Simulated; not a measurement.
Abstraction of F: Ge(CH3)F3 + SnHF2 → Ge(CH3)F2 + SnHF3

Gas-phase species: Ge(CH3)F3, singlet; SnHF2 `[F][SnH][F]`, doublet; Ge(CH3)F2, doublet; SnHF3 `[F][SnH]([F])[F]`, singlet. A radical takes F: the energy is the difference in strength between the Ge–F bond broken and the Sn–F bond made.

Shapes, held fixed at every level: PBE0-D4/def2-TZVP. Programs: an electronic-structure code. The zero-point and thermal change to 298 K, harmonic and unscaled (PBE0-D4/def2-TZVP), is +0.1 kJ/mol.

Problem. Estimate ΔH(298 K) of this reaction.

Solution. The highest level, CCSD(T)/def2-TZVPP, gives ΔH(298 K) = +84.2 kJ/mol; the levels span +72.2 to +84.2. The column of differences is taken from that level and isn't an error. No measured value is set beside it here. Open shells run unrestricted. For atoms past krypton def2 sets carry core potentials with scalar relativity. Relativity is left out for Ge. Outer-core shells of Ge, Sn are correlated, in sets that cover them unevenly. Core time is wall time times threads, on shared x86 and Arm servers, and rough.

```tsv
level	kind	ΔH(298 K) (kJ/mol)	less CCSD(T)/def2-TZVPP	core time (sum over the molecules)
HF/def2-TZVPP	Hartree–Fock	+84.0	-0.2	–
PBE-D4/def2-TZVPP	GGA	+72.2	-12.0	19 s
BHLYP-D4/def2-TZVPP	global hybrid	+82.3	-1.9	29 s
PBE0-D4/def2-TZVPP	global hybrid	+78.0	-6.2	27 s
wB97X-V/def2-TZVPP	range-separated hybrid	+75.7	-8.5	67 s
B2PLYP/def2-TZVPP	double hybrid	+79.5	-4.7	46 s
CCSD(T)/def2-TZVPP	coupled cluster or CI	+84.2	0.0	–
```

Run times: 28 timed runs behind this (inputs of 4 to 8 atoms) took 0.8 s to 2.2 min of wall time each (median 4.5 s), on 2 to 4 threads of AMD EPYC 7R13 or AMD EPYC 9R45 (where recorded), plus one NVIDIA H100 GPU for 2 of the runs. Some hosts and some GPUs were shared, so the times are rough. The program was a development build.
